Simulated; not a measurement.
Consider the redistribution: `C=C[SiH3]` + `F[SiH](F)N[SiH](Cl)Cl` → `C=C[SiH2]N[SiH](Cl)Cl` + `F[SiH2]F`.

Calculated with an electronic-structure code (gas phase, PBE0-D4/def2-TZVP geometries, no zero-point term in ΔE). CCSD(T)/CBS adds triple-zeta CCSD(T) − MP2 to the extrapolated MP2 energy (def2 sets, frozen cores). This one scheme is used for every species. Functionals use def2-TZVPP. B3LYP here is the variant with VWN-RPA as its local correlation; programs differ in this. One conformer a species, not always the lowest.

(1) Is it downhill or uphill in electronic energy at CCSD(T)/CBS, and by how much? (Estimate.)

(2) What do these levels give: PBE0-D4, B3LYP-D4, ωB97X-V, r2SCAN, B3LYP, HF/def2-TZVPP, CCSD/def2-TZVPP, CCSD(T)/def2-TZVPP, HF/def2-QZVPP, SCS-MP2/def2-QZVPP, HF/CBS(def2), MP2/CBS(def2)? (Estimate.)

Largest T1 diagnostic among the species: 0.012.

Results:

(1) Computed: Uphill: ΔE = +0.19 eV.

(2) The calculation gave: PBE0-D4 0.21, B3LYP-D4 0.19, ωB97X-V 0.20, r2SCAN 0.25, B3LYP 0.26, HF/def2-TZVPP 0.27, CCSD/def2-TZVPP 0.21, CCSD(T)/def2-TZVPP 0.20, HF/def2-QZVPP 0.27, SCS-MP2/def2-QZVPP 0.17, HF/CBS(def2) 0.27, MP2/CBS(def2) 0.15 eV.

In def2-TZVPP, CCSD(T) changes the Hartree–Fock value by −0.07 eV (the triples alone add −0.02 eV) and MP2 changes it by −0.11 eV. The D4 term adds −0.07 eV with B3LYP and −0.05 eV with PBE0; it sums over pairs of atoms, weighted by their polarisabilities, and B3LYP, whose exchange is more repulsive, gets the larger term.

Wall-clock times of runs on species here (5 to 14 atoms): PBE0-D4/def2-TZVPP single point (4 runs), 0.6 to 5.5 s each on 2 to 4 threads, plus one NVIDIA H100 GPU for 2 of the runs; PBE0-D4/def2-TZVP vibrational analysis (2 runs), 4.1 to 65 s each on 2 to 4 threads. They ran on AMD EPYC 7R13 or Arm Neoverse V2 (where recorded). Some hosts and some GPUs were shared, and the program was a development build.
